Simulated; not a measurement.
# Molecular dynamics of ClH$_{5}$Sn

Input:

```yaml
crystal:
  periodic: [false, false, false]
  atoms:
    - { symbol: Sn, position_ang: [-0.238777, 0.0, -0.2011] }
    - { symbol: Cl, position_ang: [-0.012978, 0.0, 2.695287] }
    - { symbol: H, position_ang: [1.444909, 0.0, 0.031799] }
    - { symbol: H, position_ang: [-0.778373, 1.444602, -0.931497] }
    - { symbol: H, position_ang: [-0.778374, -1.444602, -0.931497] }
    - { symbol: H, position_ang: [-1.854634, -1.0e-06, 0.928133] }
    - { symbol: H, position_ang: [-1.337574, 0.0, 1.726676] }
basis:
  gaussian: { orbitals: def2-mTZVP }
hamiltonian:
  xc: pbe0
md:
  timestep: 0.5
  n_steps: 200
  ensemble: nve
  temperature: 100.0
  initial_velocities: maxwell_boltzmann
  seed: 11799
```

Run as:

```bash
$ dft run input.yaml --threads 1 --pin off --max-ram 2048MiB --backend cpu --events-out ev --progress --plain --runs-dir out
```

It starts at the highest image of a converged band. Of that band: A vibrational analysis at the climbing image gives 2 clearly imaginary modes (1080i, 145i cm⁻¹): a point of higher order. A lower path may pass nearby, or the ends, which weren't checked, may share the extra mode.

Output, in part (one step line in 7, the closing report, with atoms numbered from 0):

```
md step     0: t =     0.00 fs  T =   100.0 K  F+E_penalty+E_count = -18429.27751035 eV  E_kin = 0.064630 eV  conserved = -18429.21288035 eV  (26 SCF iters)
md step     7: t =     3.50 fs  T =    88.3 K  F+E_penalty+E_count = -18429.26986959 eV  E_kin = 0.057088 eV  conserved = -18429.21278154 eV  (30 SCF iters)
md step    14: t =     7.00 fs  T =   143.8 K  F+E_penalty+E_count = -18429.30567824 eV  E_kin = 0.092928 eV  conserved = -18429.21275051 eV  (30 SCF iters)
md step    21: t =    10.50 fs  T =   329.7 K  F+E_penalty+E_count = -18429.42577219 eV  E_kin = 0.213059 eV  conserved = -18429.21271366 eV  (30 SCF iters)
md step    28: t =    14.00 fs  T =   684.0 K  F+E_penalty+E_count = -18429.65488317 eV  E_kin = 0.442079 eV  conserved = -18429.21280389 eV  (30 SCF iters)
md step    35: t =    17.50 fs  T =  1136.8 K  F+E_penalty+E_count = -18429.94767526 eV  E_kin = 0.734707 eV  conserved = -18429.21296797 eV  (29 SCF iters)
md step    42: t =    21.00 fs  T =  1542.6 K  F+E_penalty+E_count = -18430.20997382 eV  E_kin = 0.997001 eV  conserved = -18429.21297301 eV  (29 SCF iters)
md step    49: t =    24.50 fs  T =  1873.9 K  F+E_penalty+E_count = -18430.42408460 eV  E_kin = 1.211070 eV  conserved = -18429.21301445 eV  (29 SCF iters)
md step    56: t =    28.00 fs  T =  2109.9 K  F+E_penalty+E_count = -18430.57656966 eV  E_kin = 1.363623 eV  conserved = -18429.21294621 eV  (29 SCF iters)
md step    63: t =    31.50 fs  T =  2314.5 K  F+E_penalty+E_count = -18430.70878296 eV  E_kin = 1.495843 eV  conserved = -18429.21294033 eV  (29 SCF iters)
md step    70: t =    35.00 fs  T =  2491.2 K  F+E_penalty+E_count = -18430.82299127 eV  E_kin = 1.610038 eV  conserved = -18429.21295318 eV  (30 SCF iters)
md step    77: t =    38.50 fs  T =  2611.4 K  F+E_penalty+E_count = -18430.90065422 eV  E_kin = 1.687761 eV  conserved = -18429.21289356 eV  (29 SCF iters)
md step    84: t =    42.00 fs  T =  2704.2 K  F+E_penalty+E_count = -18430.96068013 eV  E_kin = 1.747754 eV  conserved = -18429.21292565 eV  (29 SCF iters)
md step    91: t =    45.50 fs  T =  2750.9 K  F+E_penalty+E_count = -18430.99080135 eV  E_kin = 1.777893 eV  conserved = -18429.21290805 eV  (28 SCF iters)
md step    98: t =    49.00 fs  T =  2757.0 K  F+E_penalty+E_count = -18430.99483576 eV  E_kin = 1.781863 eV  conserved = -18429.21297317 eV  (28 SCF iters)
md step   105: t =    52.50 fs  T =  2674.1 K  F+E_penalty+E_count = -18430.94127277 eV  E_kin = 1.728264 eV  conserved = -18429.21300841 eV  (28 SCF iters)
md step   112: t =    56.00 fs  T =  2484.9 K  F+E_penalty+E_count = -18430.81896927 eV  E_kin = 1.605967 eV  conserved = -18429.21300240 eV  (27 SCF iters)
md step   119: t =    59.50 fs  T =  2223.0 K  F+E_penalty+E_count = -18430.64971737 eV  E_kin = 1.436716 eV  conserved = -18429.21300127 eV  (26 SCF iters)
md step   126: t =    63.00 fs  T =  1957.0 K  F+E_penalty+E_count = -18430.47767022 eV  E_kin = 1.264838 eV  conserved = -18429.21283205 eV  (27 SCF iters)
md step   133: t =    66.50 fs  T =  1883.3 K  F+E_penalty+E_count = -18430.43001106 eV  E_kin = 1.217172 eV  conserved = -18429.21283866 eV  (27 SCF iters)
md step   140: t =    70.00 fs  T =  2022.0 K  F+E_penalty+E_count = -18430.51980554 eV  E_kin = 1.306844 eV  conserved = -18429.21296198 eV  (27 SCF iters)
md step   147: t =    73.50 fs  T =  2245.5 K  F+E_penalty+E_count = -18430.66425586 eV  E_kin = 1.451240 eV  conserved = -18429.21301545 eV  (27 SCF iters)
md step   154: t =    77.00 fs  T =  2471.6 K  F+E_penalty+E_count = -18430.81042235 eV  E_kin = 1.597400 eV  conserved = -18429.21302274 eV  (28 SCF iters)
md step   161: t =    80.50 fs  T =  2671.8 K  F+E_penalty+E_count = -18430.93975442 eV  E_kin = 1.726774 eV  conserved = -18429.21298059 eV  (28 SCF iters)
md step   168: t =    84.00 fs  T =  2841.4 K  F+E_penalty+E_count = -18431.04942341 eV  E_kin = 1.836397 eV  conserved = -18429.21302610 eV  (27 SCF iters)
md step   175: t =    87.50 fs  T =  2908.2 K  F+E_penalty+E_count = -18431.09258366 eV  E_kin = 1.879576 eV  conserved = -18429.21300804 eV  (23 SCF iters)
md step   182: t =    91.00 fs  T =  2845.9 K  F+E_penalty+E_count = -18431.05231193 eV  E_kin = 1.839333 eV  conserved = -18429.21297884 eV  (28 SCF iters)
md step   189: t =    94.50 fs  T =  2665.4 K  F+E_penalty+E_count = -18430.93555435 eV  E_kin = 1.722638 eV  conserved = -18429.21291645 eV  (29 SCF iters)
md step   196: t =    98.00 fs  T =  2431.9 K  F+E_penalty+E_count = -18430.78457694 eV  E_kin = 1.571729 eV  conserved = -18429.21284781 eV  (28 SCF iters)
md step   200: t =   100.00 fs  T =  2305.9 K  F+E_penalty+E_count = -18430.70323401 eV  E_kin = 1.490315 eV  conserved = -18429.21291949 eV  (24 SCF iters)
Total energy: -18430.70328344 eV, -677.3158528869 hartree
Atom 0 at    -0.177846     0.001123    -0.147569 Å, force     0.665561     0.141356     2.056619 eV/Å
Atom 1 at     0.242754     0.016742     2.543878 Å, force    -0.256572    -0.057340    -2.301710 eV/Å
Atom 2 at     1.335661    -0.056086    -0.983217 Å, force    -0.233996    -0.042786     0.302944 eV/Å
Atom 3 at    -0.869488     1.559127    -0.290603 Å, force    -0.123246    -0.277945    -0.050680 eV/Å
Atom 4 at    -1.070160    -1.443299    -0.329796 Å, force    -0.051774     0.236699    -0.007144 eV/Å
Atom 5 at    -9.463602    -0.042991     0.593466 Å, force    -0.000196     0.000289    -0.000161 eV/Å
Atom 6 at    -9.405978    -0.737736     0.854361 Å, force     0.000222    -0.000273     0.000130 eV/Å
Dipole moment:    -0.188927    -0.017265    -0.978435 e Å
```

All steps were run. The conserved energy stayed within 0.027 meV per atom of its start (net change -0.0056 meV per atom), so the integration is sound. The kinetic energy rose, since the run started high on the potential surface and went downhill. It ends in pieces (ClH3Sn + H2), so much of that is their flight and rotation, not heat. A run of 0.1 ps of so small a system gives no equilibrium averages. The orbitals stay closed-shell, which can raise the energy where a bond breaks towards radicals; this wasn't checked here.

Between its relaxed ends the band would form Sn1–H6, Cl2–H7 and break Sn1–Cl2, H6–H7. These pairs go: Sn1–H6 1.97 → 9.32 Å, Cl2–H7 1.64 → 9.82 Å, Sn1–Cl2 2.91 → 2.72 Å, H6–H7 0.95 → 0.74 Å. In the last frame they stand as before the step (other bonds may differ from the relaxed reactants and products). It ends as ClH3Sn + H2. Pairs count as bonded within 1.25 times the sum of covalent radii (0.12 Å more for H–H).

Last frame:

```xyz
7
Properties=species:S:1:pos:R:3
Sn -0.178 0.001 -0.148
Cl 0.243 0.017 2.544
H 1.336 -0.056 -0.983
H -0.870 1.559 -0.291
H -1.070 -1.443 -0.330
H -9.464 -0.043 0.594
H -9.406 -0.738 0.854
```

Time of the run: 9.6 min on 1 thread of Arm Neoverse V1, with other jobs on the host, peak memory 0.14 GiB.
